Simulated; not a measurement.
## Relative stability

The two ends of one reaction step of CH$_{9}$BFN, singlet (PBE0-D4/def2-TZVP).

A:

```xyz
13
angstrom
B -1.1935 1.1759 0.5723
C 0.5798 -1.9661 -0.7248
H -1.6621 0.9452 -0.5264
H -1.5315 2.2402 1.0543
H 0.9110 1.5050 1.1864
F -1.2731 0.0991 1.4621
H 1.6081 -1.7699 -0.4135
N 0.4293 1.3297 0.3095
H 0.3384 -1.3845 -1.6159
H 0.4893 -3.0250 -0.9640
H -0.1153 -1.7156 0.0769
H 0.7977 0.4700 -0.0900
H 0.6224 2.0962 -0.3266
```

B:

```
13
angstrom
B -1.1912 -0.0920 -0.3176
C -0.4557 -1.4862 -0.5932
H -2.3982 -0.1216 -0.3296
H -0.7535 0.8436 -0.9930
H 0.2828 0.7938 1.0277
F -0.8151 0.3378 1.1720
H 1.1667 1.2809 -0.3692
N 1.3375 1.2335 0.6352
H -0.6821 -1.8272 -1.6097
H 0.6417 -1.4491 -0.5241
H -0.7913 -2.2755 0.0877
H 2.1097 0.6045 0.8214
H 1.5487 2.1577 0.9926
```

Program: an electronic-structure code. Basis: def2-TZVPP. Cores are frozen in the correlated methods. B3LYP uses VWN-RPA correlation.

Which structure is lower at CCSD(T), and by how much? (An estimate is asked for; the value comes from the calculation.)

Computed: A, by 155.0 kJ/mol (electronic energy, against the other). By their contacts, A is a complex of BNH₅F ([NH3][BH2][F]) + CH₄ and B is a complex of CH₅BF ([CH3][BH2][F]) + NH₄.

All methods give the same order:

```
      method  E(B) − E(A) (kJ/mol)
       SPW92                 107.4
      PBE-D4                 133.6
     BLYP-D4                 145.2
   r2SCAN-D4                 143.1
      B97M-V                 155.9
     PBE0-D4                 143.7
    B3LYP-D4                 151.9
  r2SCAN0-D4                 149.6
    BHLYP-D4                 164.2
CAM-B3LYP-D4                 151.0
     wB97X-V                 151.8
     wB97M-V                 150.1
      B2PLYP                 155.5
    PBE-QIDH                 151.3
  RPA on PBE                 154.2
          HF                 198.1
         MP2                 152.0
        CCSD                 161.8
     CCSD(T)                 155.0
```

No T1 diagnostic of these runs exceeds 0.010.

Labels in which every atom is bracketed show which atoms are joined, not bond orders.

For scale, one of the runs: CCSD(T)/def2-TZVPP, 250 basis functions, launched by `dft run in.yaml --threads 4 --pin off --events-out ev --progress --plain --max-ram 9574MiB`. Time: 94 s of wall clock on 4 CPU threads of an Arm Neoverse V2; the host was shared. Peak host memory: 5.7 GiB.
